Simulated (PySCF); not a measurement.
Ionisation energy of Sg⁹⁴⁺ by level of theory

Sg⁹⁴⁺ [Ne] 3s2 (1S) → Sg⁹⁵⁺ [Ne] 3s1 (2S), as a difference of total energies. Calculation: PySCF 2.14, in an uncontracted even-tempered set (16 s from 41 bohr⁻², ratio 2.5; 13 p from 53 bohr⁻², ratio 2.5; 4 d from 190 bohr⁻², ratio 2.7; 4 f from 280 bohr⁻², ratio 2.7); scalar relativity by spin-free X2C-1e. Correlated levels: outer shells: 1s2 frozen; virtual orbitals above 40 to 60 times the deepest correlated orbital energy dropped. The calculations carry no spin-orbit coupling.

```json
{"method": "UHF", "ionisation energy (eV)": "17339.8"}
{"method": "MP2 (outer shells)", "ionisation energy (eV)": "17342.6"}
{"method": "SCS-MP2 (outer shells)", "ionisation energy (eV)": "17342.8"}
{"method": "CCSD (outer shells)", "ionisation energy (eV)": "17342.7"}
{"method": "CCSD(T) (outer shells)", "ionisation energy (eV)": "17342.7"}
```

Question: How much does correlation contribute at CCSD(T) (outer shells)?

Answer: 17342.7 − (17339.8) = 2.9 eV, measured against UHF.

Breit and QED terms and the two-electron picture change are absent.

For comparison: 17300 ± 400 eV (theoretical estimate listed by NIST; NIST Atomic Spectra Database, ionization energies).
